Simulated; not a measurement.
Problem. Coulomb parameter of the 4d shell of the palladium ion Pd+ in the model configuration [Kr] 4d7.5 5s1.5, as a second difference U = [E(n + 0.25) + E(n - 0.25) - 2 E(n)] / (0.25)^2 with all orbitals relaxed. "Bare": the charge of the atom changes with n. "Screened": the 5s shell takes up the change at fixed total charge, which measures U(4d,4d) + U(5s,5s) - 2 U(4d,5s). Calculated with a radial shooting solver on a logarithmic mesh with Libxc functionals: Dirac Kohn-Sham, BLYP, spin-unpolarised, spherical densities, point nucleus; open shells are shared between the two j in proportion to 2j + 1. Estimate both.

Solution. U(bare) = 12.576 eV, U(screened by 5s) = 2.208 eV.

Cost: 5 timed runs behind this needed 0.13 to 0.15 s of wall time each (median 0.14 s), on one thread (processor not recorded).
